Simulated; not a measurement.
Exchange energies: the exact (Fock) value of the Kohn-Sham orbitals and density-functional approximations, as 100 (|E| - |E exact|)/|E exact|, negative where the magnitude is too small. Species: Cd [Kr] 4d10 5s2; Ar [Ar]; Bk4+ [Rn] 5f7; Ge2+ [Ar] 3d10 4s2; Tb4+ [Xe] 4f7. Calculated with a radial shooting solver on a logarithmic mesh with Libxc functionals: non-relativistic Kohn-Sham, exchange-only LDA, spin-polarised, spherical densities, point nucleus. Every spin shell is full or empty, so the densities are truly spherical. Functionals are evaluated on that one density, not self-consistently.

functional	Cd	Ar	Bk4+	Ge2+	Tb4+
exact (hartree)	-148.615	-30.0524	-469.070	-76.7306	-241.239
LDA	-4.88	-7.58	-3.50	-5.62	-4.20
B88	+0.08	0.00	+0.05	+0.29	+0.14
revPBE	-0.23	-0.15	-0.27	+0.01	-0.19
RPBE	-0.18	-0.02	-0.24	+0.09	-0.14
PW91	+0.05	-0.09	+0.03	+0.24	+0.11
B86b	+0.05	+0.09	-0.03	+0.30	+0.09
APBE	+0.37	+0.58	+0.20	+0.69	+0.36
TPSS	-0.22	+0.20	-0.48	+0.15	-0.29
SCAN	+0.21	+0.32	0.00	+0.38	+0.16
MS2	-0.53	+0.05	-0.69	-0.21	-0.57
TASK	-2.24	-2.92	-1.69	-2.44	-1.97
MVS	+0.09	-0.16	+0.03	+0.14	+0.12

Time and hardware: 5 timed runs behind this took 0.1 to 0.27 s of wall time each (median 0.18 s), on one thread (processor not recorded).
